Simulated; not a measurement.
A set of 12 reactions (redistribution), with CCSD(T)/CBS values in kJ/mol:

| reaction | ΔE |
| --- | --- |
| `[Cl][GeH2][GeH2][Cl]` + `CB[SiH3]` → `[CH3][GeH2][Cl]` + `[SiH3][BH][GeH2][Cl]` | 31.6 |
| `C[N](C)[Zn][O][SiH3]` + `[NH2][Hf]([F])([Cl])[Cl]` → `[NH2][Zn][O][SiH3]` + `C[N](C)[Hf]([F])([Cl])[Cl]` | -26.9 |
| `[CH3][Sn-]1[O]C(C(F)(F)F)=CC(C(F)(F)F)=[O+]1` + `[CH3][Mg][CH3]` → `[CH3][Sn][CH3]` + `[CH3][Mg-]1[O]C(C(F)(F)F)=CC(C(F)(F)F)=[O+]1` | -94.2 |
| `[NH2][Ta]([NH2])([F])=[S]` + `[SiH3]Cl` → `[NH2][Ta]([NH2])(=[S])[Cl]` + `F[SiH3]` | -35.6 |
| `FB[SiH2][SiH3]` + `BO[SiH2]B` → `B[SiH2]OBF` + `B[SiH2][SiH3]` | -21.2 |
| `[NH2][W]([NH2])(=[O])=[S]` + `[F][Y]([Cl])[Cl]` → `[NH2][W](=[O])([F])=[S]` + `[NH2][Y]([Cl])[Cl]` | 71.7 |
| `C[SiH](C)O[SiH3]` + `C[O][Al]([F])[O]C` → `C[O][Al]([F])[O][SiH3]` + `CO[SiH](C)C` | -13.4 |
| `CC1=CC(C(F)(F)F)=[O+][Ti-]([OH])([Cl])([Cl])[O]1` + `[CH3][Ti]([F])([F])[Cl]` → `[OH][Ti]([Cl])([Cl])[Cl]` + `CC1=CC(C(F)(F)F)=[O+][Ti-]([CH3])([F])([F])[O]1` | -13.9 |
| `N[Si]1([AlH2])CO1` + `C[SiH](S)[SiH2]Cl` → `C[SiH](S)[SiH2][AlH2]` + `N[Si]1(Cl)CO1` | -63.8 |
| `C[Si](O)(F)Cl` + `[F][Sc]([F])[Cl]` → `C[Si](F)(F)Cl` + `[OH][Sc]([F])[Cl]` | 5.5 |
| `C[CH2][Al]([SH])[O]C` + `CO[SiH](O)F` → `C[CH2][Al]([OH])[SH]` + `CO[SiH](F)OC` | -3.2 |
| `C[Si](F)(F)[GeH3]` + `[Cl][InH][Cl]` → `[Cl][InH][GeH3]` + `C[Si](F)(F)Cl` | -43.9 |

Computed with an electronic-structure code on PBE0-D4/def2-TZVP structures; ΔE is electronic, products minus reactants. CBS: MP2 limit from def2 TZ/QZ plus the TZ coupled-cluster correction, frozen cores. This one scheme is used for every species. Functionals use def2-TZVPP. B3LYP here is the variant with VWN-RPA as its local correlation; programs differ in this. def2 core potentials past Kr. For Ge, Hf, In, Mg, Sc, Sn, Ta, Ti, W, Y outer-core shells are correlated without core-valence functions, which leaves a few kJ/mol of doubt a bond. Scalar relativity is left out up to krypton. One conformer a species, not always the lowest. Close contacts that the SMILES don't draw, and that count in the energies: Al···S 2.52 Å in `C[SiH](S)[SiH2][AlH2]`.

**Question.** Give the mean, mean absolute and largest difference (level minus CCSD(T)/CBS, kJ/mol) for: PBE-D4, r2SCAN-D4, B3LYP-D4, B2PLYP, PBE, r2SCAN, PBE0, MP2/def2-TZVPP, SCS-MP2/def2-TZVPP, CCSD/def2-TZVPP, CCSD(T)/def2-TZVPP, HF/def2-QZVPP, MP2/def2-QZVPP, HF/CBS(def2). (Estimate.)

**Answer.** The program gave:
| level | mean | mean absolute | largest |
| --- | --- | --- | --- |
| PBE-D4 | 4.5 | 6.6 | 16.5 |
| r2SCAN-D4 | 1.0 | 4.8 | 10.9 |
| B3LYP-D4 | 3.7 | 4.8 | 11.7 |
| B2PLYP | 1.1 | 3.4 | -8.2 |
| PBE | 4.2 | 6.2 | 17.9 |
| r2SCAN | 0.8 | 4.9 | 11.4 |
| PBE0 | 1.9 | 5.1 | 12.9 |
| MP2/def2-TZVPP | -3.1 | 3.7 | -10.6 |
| SCS-MP2/def2-TZVPP | -2.0 | 3.0 | -7.7 |
| CCSD/def2-TZVPP | -1.2 | 2.4 | -10.4 |
| CCSD(T)/def2-TZVPP | -1.3 | 2.1 | -7.8 |
| HF/def2-QZVPP | 1.3 | 7.5 | -29.3 |
| MP2/def2-QZVPP | -2.2 | 3.0 | -11.0 |
| HF/CBS(def2) | 1.3 | 7.5 | -29.5 |

The largest T1 diagnostic in the set is 0.024, for `[OH][Ti]([Cl])([Cl])[Cl]` (customary mark 0.02).

CCSD(T)/CBS is a level of theory with its own doubt, and the functionals carry their triple-zeta basis error, so these figures describe this set and don't rank the functionals.

Wall times of runs on species here (4 to 21 atoms): PBE-D4/def2-TZVPP single point (47 runs), 0.65 to 13 s each on 2 to 11 threads, plus one NVIDIA H100 GPU for 11 of the runs; B3LYP-D4/def2-TZVPP single point (47 runs), 0.85 to 15 s each on 2 to 11 threads, plus one NVIDIA H100 GPU for 11 of the runs; r2SCAN-D4/def2-TZVPP single point (47 runs), 1.3 to 15 s each on 2 to 11 threads, plus one NVIDIA H100 GPU for 11 of the runs; CCSD(T)/def2-QZVPP single point (4 runs), 13 to 24 s each on 2 threads, plus one NVIDIA H100 GPU for 2 of the runs; PBE0-D4/def2-TZVP relaxation (47 runs), 2.8 s to 8.1 min each on 2 to 11 threads, plus one NVIDIA H100 GPU for 12 of the runs; PBE0-D4/def2-TZVP vibrational analysis (35 runs), 7.5 s to 6.1 min each on 2 to 4 threads, plus one NVIDIA H100 GPU for 3 of the runs. They ran on various AMD EPYC, Arm Neoverse and Intel Xeon processors (where recorded). Some hosts and some GPUs were shared with other jobs. The program was a development build.
